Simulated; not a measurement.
# Match the barriers

Saddle point of CH5BF2S, singlet (CH₃BF₂ ([CH3][B]([F])[F]) + H₂S → BHSF₂ ([F][B]([F])[SH]) + CH₄; bonds formed: B1–S6, C2–H5; bonds broken: B1–C2, H5–S6), PBE0-D4/def2-TZVP structure:

| atom | x (Å) | y (Å) | z (Å) |
| --- | --- | --- | --- |
| B1 | -0.8003 | 0.1915 | -0.0282 |
| C2 | 0.7744 | 0.0350 | -0.7964 |
| F3 | -1.7190 | -0.3877 | -0.8242 |
| F4 | -0.9706 | 1.4773 | 0.3341 |
| H5 | 0.3340 | -0.5866 | 0.4002 |
| S6 | -0.6382 | -0.9945 | 1.6751 |
| H7 | 1.6230 | 0.5290 | -0.3229 |
| H8 | 1.0628 | -0.9276 | -1.2210 |
| H9 | 0.4331 | 0.6677 | -1.6214 |
| H10 | -0.0994 | -0.0040 | 2.4046 |

Basis: def2-TZVPP, with def2-QZVPP for the basis limit; cores frozen in the correlated methods. Extrapolation: Hartree–Fock as exp(−7.88 √X), correlation as X^−2.97. Four methods, as single points on the PBE0-D4 structures, gave these electronic barriers from the start structure: 96.6, 148.5, 178.5, 260.4 kJ/mol.

(1) The methods were, in alphabetical order, CCSD(T), HF, PBE0-D4, SPW92. Which gave which? (Judge from chemistry; the calculation decides.)

T1 diagnostic: at most 0.012.

## Answers

(1) By the calculation: SPW92 96.6; PBE0-D4 148.5; CCSD(T) 178.5; HF 260.4 kJ/mol. For comparison, CCSD(T) at an estimated basis limit (MP2 extrapolated from triple and quadruple zeta, plus CCSD(T) − MP2 in triple zeta) gives 174.5 kJ/mol.

Labels in which every atom is bracketed show which atoms are joined, not bond orders.

For scale, one of the runs: CCSD(T)/def2-TZVPP, 236 basis functions, launched by `dft run in.yaml --threads 4 --pin off --events-out ev --progress --plain --max-ram 9574MiB`. Time: 3.5 min of wall clock on 4 CPU threads of an Arm Neoverse N1; the host was shared. Peak host memory: 4.6 GiB.
